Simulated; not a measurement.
The gradient vanishes at this geometry of Se3 (point group D∞h).

```xyz
3

Se     0.0000     0.0000    -2.3022
Se     0.0000     0.0000     0.0000
Se     0.0000     0.0000     2.3022
```
Charge 0, spin multiplicity 1.

**Question.** Is this stationary point a minimum or a saddle point for PBE0-D3(BJ)/def2-TZVP, restricted? Give the evidence from the Hessian.

**Answer.** Saddle of order 2, 427i, 427i cm⁻¹. Vibrational wavenumbers (cm⁻¹): 427i, 427i, 242, 272. The lowest imaginary mode moves mainly Se2, Se1, Se3. Stepping along it and relaxing lowers the energy by 233.9 kJ/mol: the network is kept, and the end is a bent chain Se–Se–Se, SMILES [Se][Se][Se] (that point against this one: Se–Se 2.19 against 2.30 Å; sorted bond angles differing by up to 64°), and the point group is then C2v (minimum). The finite-difference Hessian keeps the D3 coordination weights fixed. Another start of this set ends 23.97 kJ/mol lower than the final point ([se]1[se][se]1; D3h). The multiplicity was held at 1; other spin states were not compared, and one may lie lower.
